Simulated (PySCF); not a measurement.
## Two-photon absorption: `InChI=1S/C3HBF2O/c5-4(6)2-1-3(2)7/h1H`

Molfile (atoms numbered from 1):
```
C3HBF2O
     RDKit          3D

  8  8  0  0  0  0  0  0  0  0999 V2000
   -1.5064    1.4752    1.4157 O   0  0  0  0  0  0  0  0  0  0  0  0
   -1.0491    0.5299    0.8481 C   0  0  0  0  0  0  0  0  0  0  0  0
   -1.0130   -0.8086    0.4459 C   0  0  0  0  0  0  0  0  0  0  0  0
   -0.0107   -0.0311   -0.0026 C   0  0  0  0  0  0  0  0  0  0  0  0
    1.2855    0.1537   -0.8128 B   0  0  0  0  0  0  0  0  0  0  0  0
    2.4581   -0.0224   -0.2478 F   0  0  0  0  0  0  0  0  0  0  0  0
    1.2413    0.5427   -2.0664 F   0  0  0  0  0  0  0  0  0  0  0  0
   -1.3890   -1.8229    0.4062 H   0  0  0  0  0  0  0  0  0  0  0  0
  1  2  2  0
  2  3  1  0
  3  4  2  0
  4  5  1  0
  5  6  1  0
  5  7  1  0
  4  2  1  0
  3  8  1  0
M  END
```

The calculation used TDDFT CAM-B3LYP/def2-TZVPD excited states, vertical, gas phase (PySCF 2.14.0). Geometry: PBE0-D3(BJ)/def2-TZVP.

**Question.** How strongly do the lowest singlets absorb one photon, and two photons of half the energy?

**Answer.** δ for parallel linear polarisation; σ at the peak of a Lorentzian of half width 0.1 eV, single beam; Ω is circular over linear.
```tsv
state	E (eV)	f	photon λ (nm)	δ (au)	σ (GM)	Ω	main
S1	4.15	0.000	598	0.22	0.00	1.21	HOMO→LUMO 0.97
S2	5.60	0.000	443	1	0.01	1.09	HOMO→LUMO+4 0.67, HOMO→LUMO+7 0.26
S3	5.81	0.045	427	147	1.82	1.01	HOMO→LUMO+1 0.75, HOMO→LUMO+2 0.12
S4	6.52	0.004	380	8.68	0.14	0.97	HOMO→LUMO+2 0.61, HOMO→LUMO+3 0.18
S5	6.68	0.115	371	41.8	0.68	1.39	HOMO−1→LUMO 0.89
S6	7.21	0.001	344	1.94	0.04	1.50	HOMO−1→LUMO+1 0.79, HOMO−1→LUMO+2 0.16
```

Among these, the strongest one-photon state is S5, the strongest two-photon state S3, with a dipole change of 6.0 D (relaxed, norm of the difference vector).

The PySCF run behind this (8 atoms in its input) took 23 s (wall time) on one thread of AMD EPYC 9R45. The host was shared with other jobs, which can slow a run.
